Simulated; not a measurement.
As, configuration [Ar] 3d10 4s1 4p3 5s1 (not the ground configuration). All-electron calculation, scalar-relativistic Kohn-Sham, LDA (Slater exchange, Perdew-Wang correlation), spin-polarised, spherical densities, finite nucleus; open shells are filled with parallel spins first; Fermi nuclear charge, rms radius 4.0968 fm. Program: a radial shooting solver on a logarithmic mesh with Libxc functionals.

Unscreened Slater integrals over Kohn-Sham orbitals (eV). They are taken over the spin-up orbitals.

F0(5s,5s): 4.2524
F0(5s,4p): 5.3619
G1(5s,4p): 0.46947
F0(5s,4s): 5.4698
G0(5s,4s): 0.24199
F0(5s,3d): 5.7769
G2(5s,3d): 0.12883
F0(4p,4p): 10.810
F2(4p,4p): 5.6239
F0(4p,4s): 11.828
G1(4p,4s): 7.7276
F0(4p,3d): 14.134
F2(4p,3d): 2.8318
G1(4p,3d): 1.0276
G3(4p,3d): 0.90630
F0(4s,4s): 13.235
F0(4s,3d): 16.865
G2(4s,3d): 1.5936
F0(3d,3d): 36.948
F2(3d,3d): 17.334
F4(3d,3d): 10.832

Derived for the open shells (J is the average intra-shell exchange parameter used in DFT+U). 4p: J = F2/5 = 1.125 eV.

Run time: the calculation behind this took 0.21 s of wall time on one thread (processor not recorded).
